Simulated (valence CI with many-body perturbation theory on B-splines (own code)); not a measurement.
**Db II: calculated level list**

Level of theory: configuration interaction combined with many-body perturbation theory (CI+MBPT): four valence electrons over a frozen Dirac-Fock core [Rn] 5f14, radial functions for each j: 7 s, 7 p, 8 d, 6 f, 4 g, 1 h, with the one-electron correlation potential Σ1, the two-electron term Σ2, the three-electron term Σ3, Breit, model QED; selected CI, second order for the rest, scaled by the run's own slope (own B-spline code, finite nucleus).

With an open or low-lying d shell, typical errors are a few hundred cm⁻¹, and configurations can be misplaced against each other by 1,000 to 3,000. Among the levels kept, up to 400 cm⁻¹ of a level comes from second order outside the variational space, and about a tenth of that is noise between levels of different J, which matters for small intervals.

Levels 181 to 209 of 209, with energies above the lowest level, 6d2 7s2 3F_2. "Leading %" is the weight of the configuration and term that name the level; weights of strongly mixed levels are sums over their largest components and can fall short. In the jj column 3d3/2^4 stands for four electrons in 3d with j = 3/2. Lifetimes count E1, E2, E3, M1 and M2 decay at the calculated energies, and are blank where another channel may lead or the interval is too uncertain; long ones can be off by a factor of two.

| No. | Configuration | Term | J | E (cm⁻¹) | Leading % | Leading jj | Lifetime | g |
| --- | --- | --- | --- | --- | --- | --- | --- | --- |
| 181 | 6d2 7s 7p | 3F° | 2 | 74291 | 26 | 6d3/2 6d5/2 7s 7p3/2 (31 %) | 1.52 ns | 0.984 |
| 182 | 6d3 7p | 5D° | 1 | 74331 | 27 | 6d3/2^2 6d5/2 7p3/2 (40 %) | 919 ps | 1.570 |
| 183 | 6d 7s2 8s | 3D | 2 | 74472 | 34 | 6d3/2 7s^2 8s (51 %) | 1.85 ns | 1.073 |
| 184 | 6d3 7p | 5F° | 4 | 74680 | 19 | 6d3/2^2 6d5/2 7p3/2 (49 %) | 1.32 ns | 1.190 |
| 185 | 6d4 | 3P | 1 | 74722 | 81 | 6d3/2 6d5/2^3 (78 %) | 355 ns | 1.471 |
| 186 | 6d2 7s 7p | 1H° | 5 | 74742 | 26 | 6d3/2 6d5/2 7s 7p3/2 (31 %) | 1.59 ns | 1.043 |
| 187 | 6d2 7s 7p | 3D° | 2 | 75055 | 13 | 6d3/2 6d5/2 7s 7p3/2 (31 %) | 988 ps | 1.168 |
| 188 | 6d4 | 1G | 4 | 75585 | 63 | 6d3/2 6d5/2^3 (70 %) | 431 ns | 1.059 |
| 189 | 6d3 7p | 5D° | 3 | 75680 | 11 | 6d3/2 6d5/2 7s 7p3/2 (31 %) | 879 ps | 1.250 |
| 190 | 6d4 | 3P | 0 | 75707 | 66 | 6d3/2^2 6d5/2^2 (49 %) | 127 ns |  |
| 191 | 6d2 7s 7p | 3F° | 2 | 75819 | 27 | 6d3/2 6d5/2 7s 7p3/2 (60 %) | 1.70 ns | 0.987 |
| 192 | 6d2 7s 7p | 3G° | 5 | 76124 | 56 | 6d5/2^2 7s 7p3/2 (40 %) | 1.17 ns | 1.184 |
| 193 | 6d2 7s 7p | 3P° | 0 | 76152 | 57 | 6d3/2 6d5/2 7s 7p3/2 (51 %) | 1.24 ns |  |
| 194 | 6d3 7p | 3I° | 6 | 76491 | 41 | 6d3/2 6d5/2^2 7p1/2 (82 %) | 3.33 ns | 1.077 |
| 195 | 6d3 7p | 3F° | 2 | 76618 | 20 | 6d3/2 6d5/2^2 7p1/2 (41 %) | 1.87 ns | 1.027 |
| 196 | 6d3 7p | 1F° | 3 | 76621 | 11 | 6d5/2^2 7s 7p3/2 (30 %) | 2.06 ns | 1.089 |
| 197 | 6d2 7s 7p | 3F° | 4 | 76679 | 26 | 6d5/2^2 7s 7p3/2 (42 %) | 2.39 ns | 1.207 |
| 198 | 6d2 7s 7p | 3P° | 1 | 76692 | 31 | 6d3/2 6d5/2 7s 7p3/2 (40 %) | 1.38 ns | 1.210 |
| 199 | 6d3 7p | 5D° | 3 | 76822 | 20 | 6d3/2^2 6d5/2 7p3/2 (51 %) | 1.23 ns | 1.226 |
| 200 | 6d2 7s 7p | 3P° | 1 | 77282 | 27 | 6d3/2^2 6d5/2 7p3/2 (31 %) | 994 ps | 1.094 |
| 201 | 6d4 | 1D | 2 | 77283 | 47 | 6d5/2^4 (31 %) | 39.4 ns | 1.020 |
| 202 | 6d2 7s 8s | 5F | 1 | 77903 | 63 | 6d3/2^2 7s 8s (45 %) | 1.83 ns | 0.173 |
| 203 | 6d2 7s 7p | 3D° | 3 | 78235 | 16 | 6d5/2^2 7s 7p3/2 (42 %) | 1.69 ns | 1.188 |
| 204 | 6d3 7p | 3G° | 4 | 78253 | 22 | 6d3/2^2 6d5/2 7p3/2 (26 %) | 1.76 ns | 1.152 |
| 205 | 6d3 7p | 5G° | 5 | 78253 | 44 | 6d3/2 6d5/2^2 7p3/2 (57 %) | 1.33 ns | 1.237 |
| 206 | 6d2 7s 8s | 5F | 2 | 78309 | 59 | 6d3/2^2 7s 8s (51 %) | 1.84 ns | 1.003 |
| 207 | 6d2 7s 7p | 3P° | 0 | 78460 | 66 | 6d5/2^2 7s 7p3/2 (30 %) | 4.14 ns |  |
| 208 | 6d2 7s 8s | 5F | 3 | 78700 | 42 | 6d3/2^2 7s 8s (69 %) | 1.91 ns | 1.239 |
| 209 | 6d3 7p | 3F° | 2 | 78751 | 27 | 6d3/2^2 6d5/2 7p3/2 (29 %) | 1.50 ns | 1.041 |

Names give the largest LS component (configuration and term), which can be under half, so a name can repeat, a term be missing and a line seem to break the LS rules; names also repeat where a configuration has a term twice.

Where two levels of one J and parity lie close, their mixing, g and order are uncertain.

The run behind this took 6.7 min of wall time on one thread of Intel Xeon at 2.3 GHz. The host was shared with other jobs.
